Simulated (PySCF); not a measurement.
A PySCF script (with the pyscf-properties extension) for the NMR shieldings of `[NH2][Ge@]1([PH2])[CH2]CC[NH]1`, C$_{3}$H$_{11}$GeN$_{2}$P, on a GFN2-xTB geometry:

```python
import basis_set_exchange as bse
import numpy as np
from pyscf import gto, dft
from pyscf.prop import nmr

atoms = """
N     1.148939   -0.936763    1.983000
Ge    0.843178    0.067012    0.482848
P     2.851183    1.161991    0.007833
C    -0.928462    0.999626    0.703773
C    -1.682388    0.591595   -0.552686
C    -1.283018   -0.853088   -0.898483
N     0.160317   -1.026628   -0.904293
H     0.493690   -1.690336    2.133790
H     2.081853   -1.302824    2.104252
H     2.304464    1.797129   -1.099461
H     3.282896    0.089205   -0.763529
H    -0.852875    2.079502    0.803079
H    -1.413886    0.609279    1.597170
H    -1.396160    1.242599   -1.383453
H    -2.763341    0.658087   -0.420953
H    -1.703825   -1.153851   -1.860253
H    -1.685864   -1.513666   -0.124330
H     0.534540   -0.812550   -1.819961
"""
names = dict.fromkeys(["N", "Ge", "P", "C", "H"], "pcSseg-1")
basis = {el: gto.basis.parse(bse.get_basis(n, elements=[el], fmt="nwchem")) for el, n in names.items()}
mol = gto.M(atom=atoms, basis=basis, charge=0, verbose=0)
mf = dft.RKS(mol, xc="PBE0")
mf.grids.level = 2
mf.grids.alignment = dft.numint.BLKSIZE   # the property module wants whole blocks of grid points
mf.conv_tol = 1e-9
mf.kernel()

calc = nmr.RKS(mf)   # GIAO
C = mf.mo_coeff
Co = C[:, mf.mo_occ > 0]
resp = mf.gen_response(singlet=True, hermi=2)
def vind(x):   # induced exchange potential for any number of trial vectors
    d = np.einsum("pi,xij,qj->xpq", C, 2 * x.reshape(-1, C.shape[1], Co.shape[1]), Co, optimize=True)
    return np.einsum("xpq,pi,qj->xij", resp(d - d.transpose(0, 2, 1)), C, Co, optimize=True).ravel()
mo1, _ = nmr.rhf.solve_mo1(calc, with_cphf=vind)
sigma = calc.kernel(mo1)
for i, s in enumerate(sigma):   # ppm
    print("%2d %-2s %9.2f" % (i, mol.atom_pure_symbol(i), np.trace(s) / 3))
```

**Question.** What does it print?

**Answer.** 
```
 0 N     238.38
 1 Ge   1211.79
 2 P     610.28
 3 C     166.76
 4 C     151.21
 5 C     135.20
 6 N     205.69
 7 H      31.36
 8 H      31.23
 9 H      30.69
10 H      30.33
11 H      30.37
12 H      31.04
13 H      30.91
14 H      29.76
15 H      28.45
16 H      29.38
17 H      31.62
```

These numbers come from an equivalent density-fitted implementation of the same equations, which agrees with the script to about 0.01 ppm for H and up to a few tenths of a ppm for heavy atoms, so last digits may differ.

Relativistic effects, spin–orbit coupling among them, are left out; they matter for Ge and for the light atoms bonded to it.

Size and cost of the density-fitted run: 205 basis functions, 76 s wall time on 1 thread of an Arm Neoverse N1, shared host; peak memory 1 GiB.
